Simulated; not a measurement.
Results of a calculation; reference values are marked as such.
Species: Lr52+. Configuration: [Kr] 4d10 4f5. Code: a radial shooting solver on a logarithmic mesh with Libxc functionals. Model: scalar-relativistic Kohn-Sham, r2SCAN, spin-polarised, spherical densities, finite nucleus; open shells are filled with parallel spins first (spin-orbit coupling, left out, can overturn this in heavy ions); meta-GGA in the generalised Kohn-Sham scheme; Fermi nuclear charge, rms radius 5.95 fm (estimated from 0.836 A^(1/3) + 0.57 fm).

Unscreened Slater integrals over Kohn-Sham orbitals (hartree). They are taken over the spin-up orbitals.

| integral | value |
|---|---|
| F0(4f,4f) | 3.5205 |
| F2(4f,4f) | 1.8939 |
| F4(4f,4f) | 1.2438 |
| F6(4f,4f) | 0.91267 |
| F0(4f,4d) | 3.3328 |
| F2(4f,4d) | 1.6574 |
| F4(4f,4d) | 1.0754 |
| G1(4f,4d) | 1.6596 |
| G3(4f,4d) | 1.1591 |
| G5(4f,4d) | 0.85599 |
| F0(4f,4p) | 3.3450 |
| F2(4f,4p) | 1.6860 |
| G2(4f,4p) | 1.3185 |
| G4(4f,4p) | 0.97412 |
| F0(4f,4s) | 3.4886 |
| G3(4f,4s) | 1.2554 |
| F0(4d,4d) | 3.2314 |
| F2(4d,4d) | 1.6437 |
| F4(4d,4d) | 1.1192 |
| F0(4d,4p) | 3.2382 |
| F2(4d,4p) | 1.6545 |
| G1(4d,4p) | 2.0642 |
| G3(4d,4p) | 1.3202 |
| F0(4d,4s) | 3.3551 |
| G2(4d,4s) | 1.6631 |
| F0(4p,4p) | 3.2545 |
| F2(4p,4p) | 1.6886 |
| F0(4p,4s) | 3.3700 |
| G1(4p,4s) | 2.2236 |
| F0(4s,4s) | 3.5060 |

Derived for the open shells (J is the average intra-shell exchange parameter used in DFT+U). 4f: F4/F2 = 0.657, F6/F2 = 0.482, J = (286 F2 + 195 F4 + 250 F6)/6435 = 0.1573 hartree.

Cost: the calculation behind this needed 0.17 s of wall time on one thread (processor not recorded).
